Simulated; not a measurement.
Values are calculated unless marked as measured or tabulated.
Isoelectronic series with 40 electrons, each ion in its NIST ground configuration. Level of theory: Dirac Kohn-Sham, LDA (Slater exchange, Perdew-Wang correlation), spin-unpolarised, spherical densities, finite nucleus; open shells fill j = l - 1/2 first; Fermi nuclear charge, rms radius of each element as measured or else 0.836 A^(1/3) + 0.57 fm (a radial shooting solver on a logarithmic mesh with Libxc functionals). Total energies (hartree) and orbital eigenvalues (eV) (* marks an orbital that is empty in some or all of the ions):

Zr: configuration [Kr] 4d2 5s2; E (hartree) -3594.98582; 4d5/2* -3.6481; 4d3/2 -3.7774; 5s1/2* -4.5752; 4p3/2 -31.8586; 4p1/2 -33.6625
Cd8+: configuration [Kr] 4d4; E (hartree) -5571.86260; 4d5/2* -139.2206; 4d3/2 -140.3070; 5s1/2* -99.4949; 4p3/2 -199.0552; 4p1/2 -205.7931
Ba16+: configuration [Kr] 4d4; E (hartree) -8037.7364; 4d5/2* -403.9952; 4d3/2 -407.4740; 5s1/2* -280.3402; 4p3/2 -496.9534; 4p1/2 -514.9977
Gd24+: configuration [Kr] 4d4; E (hartree) -11015.9728; 4d5/2* -782.1670; 4d3/2 -790.3104; 5s1/2* -540.3994; 4p3/2 -910.2571; 4p1/2 -949.7579
Hf32+: configuration [Kr] 4d4; E (hartree) -14539.7197; 4d5/2* -1271.503; 4d3/2 -1287.676; 5s1/2* -881.4839; 4p3/2 -1438.357; 4p1/2 -1514.900
Hg40+: configuration [Kr] 4d4; E (hartree) -18653.6252; 4d5/2* -1871.465; 4d3/2 -1900.368; 5s1/2* -1307.668; 4p3/2 -2082.359; 4p1/2 -2219.133
Ra48+: configuration [Kr] 4d4; E (hartree) -23417.7759; 4d5/2* -2582.127; 4d3/2 -2630.067; 5s1/2* -1825.000; 4p3/2 -2844.176; 4p1/2 -3075.127
Cm56+: configuration [Kr] 4d4; E (hartree) -28916.5685; 4d5/2* -3403.852; 4d3/2 -3479.030; 5s1/2* -2442.048; 4p3/2 -3726.258; 4p1/2 -4100.976
Rf64+: configuration [Kr] 4d4; E (hartree) -35268.9852; 4d5/2* -4337.147; 4d3/2 -4449.986; 5s1/2* -3170.760; 4p3/2 -4731.507; 4p1/2 -5323.101

4d5/2 drops below 5s1/2 between Zr and Cd8+. 4d3/2 drops below 5s1/2 between Zr and Cd8+.

Cost: 9 timed runs behind this took 0.08 to 0.09 s of wall time each (median 0.08 s), on one thread (processor not recorded).
